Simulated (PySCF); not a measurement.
In2(mu-Cl)2(Me)4 (C₄H₁₂Cl₂In₂), SMILES [CH3][In]([Cl])[CH3].[Cl][In]([CH3])[CH3] (of the two monomers; the molecule is their bridged dimer), neutral, multiplicity 1.

Geometry: PBE0-D3(BJ)/def2-SVP. The isomer is the one that the SMILES or the coordinates give; other isomers of the formula were not compared. The def2 effective core potentials stand for the cores of In; spin–orbit coupling is left out.

Computed with TDA-CAM-B3LYP/def2-SVP (PySCF).

Vertical excitations. 

**Question.** Give excitation energies, oscillator strengths and character. (An estimate is asked for; the answer gives what the named calculation found.)

**Answer.** 
```tsv
state	energy (eV)	λ (nm)	f	main pairs
S1	6.35	195	0.000	HOMO→LUMO 87 %
S2	6.60	188	0.000	HOMO−1→LUMO 78 %, HOMO→LUMO+5 20 %
S3	6.99	177	0.006	HOMO→LUMO+2 49 %, HOMO−1→LUMO+3 18 %, HOMO−1→LUMO+1 15 %, HOMO→LUMO+4 14 %
S4	7.06	176	0.009	HOMO−2→LUMO 81 %
S5	7.07	175	0.082	HOMO→LUMO+3 42 %, HOMO−1→LUMO+2 28 %, HOMO−2→LUMO 10 %, HOMO−1→LUMO+4 8 %
S6	7.25	171	0.631	HOMO→LUMO+1 62 %, HOMO−3→LUMO 16 %
T1	5.67	219	0	HOMO→LUMO+1 56 %, HOMO−1→LUMO+2 23 %, HOMO−1→LUMO+4 11 %
T2	5.71	217	0	HOMO−1→LUMO+1 49 %, HOMO→LUMO+2 28 %, HOMO→LUMO+4 13 %
```
Triplets are in the Tamm–Dancoff approximation.
